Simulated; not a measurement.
Species: Fe. Configuration: [Ar] 3d6 4s2.

Method: scalar-relativistic Kohn-Sham, r2SCAN, spin-polarised, spherical densities, finite nucleus; open shells are filled with parallel spins first; meta-GGA in the generalised Kohn-Sham scheme; Fermi nuclear charge, rms radius 3.7377 fm; computed with a radial shooting solver on a logarithmic mesh with Libxc functionals.

Energy parts (eV):
total: -34634.973
kinetic: 35050.203
electron-nucleus: -82821.928
Hartree: 14658.902
exchange-correlation: -1522.151

Orbitals (lengths in bohr, moments of r in powers of bohr):
orbital	occ.	eigenvalue (eV)	<r^2>
1s down	1	-7022.734	0.004599
1s up	1	-7022.715	0.004599
2s up	1	-829.4181	0.08397
2s down	1	-826.9841	0.08361
2p up	3	-704.9958	0.06826
2p down	3	-703.1445	0.06789
3s up	1	-99.4338	0.7557
3s down	1	-93.8669	0.7626
3p up	3	-64.0953	0.8636
3p down	3	-58.5639	0.8782
3d up	5	-9.4831	1.611
4s up	1	-5.8602	9.657
4s down	1	-5.0494	11.57
3d down	1	-4.5010	2.220

The highest occupied level is 3d down at -4.501 eV. Spin moment in Bohr magnetons: 4. The spin density at the nucleus is 0.770 e/bohr^3 (1s 0.050, 2s -2.566, 3s 1.547, 4s 1.739). The density falls to 0.001 e/bohr^3 at r = 4.49 bohr.

Cost: the run behind this took 0.18 s on one thread (processor not recorded).
